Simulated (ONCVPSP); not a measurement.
Pseudopotential generation for zirconium (Zr): ONCV, PBE, scalar-relativistic.

ONCVPSP 4.0.1 input, shortened (lines: element, Z, core and valence counts, functional; n l f; lmax; l rc ep ncon nbas qcut; lloc lpopt rc5 dvloc0; l nproj debl; icmod fcfact rcfact), PBE, scalar-relativistic:

```
  Zr 40.00    7    2        4      upf
    1    0    2.00
    2    0    2.00
    2    1    6.00
    3    0    2.00
    3    1    6.00
    3    2   10.00
    4    0    2.00
    4    1    6.00
    4    2    2.00
    2
    0    1.75    0.12    3    8    3.00
    1    1.60    0.00    4    7    9.10
    2    1.95    0.00    4    6    5.80
    4    3    1.35    4.00
    0    3    3.90
    1    1    1.50
    2    2    2.20
    3    3.75    1.65
```

All-electron outer shells of the reference configuration (PBE, scalar-relativistic, ld1.x):

```
shell  level (eV)  outermost node (bohr)  outermost maximum (bohr)
   4p      -46.92                   0.56                      1.17
   4d      -17.30                   0.58                      1.57
```

Task: Does the generator finish with these settings?

Result: No. ONCVPSP 4.0.1 stopped with "test_data: must have ncon+3 <= nbas <= ncon+5, l= 2": the input breaks a rule of the program on the basis size: nbas must lie between ncon + 3 and ncon + 5.

The ONCVPSP run behind this lasted 0.01 s of wall time on one thread (processor not recorded).
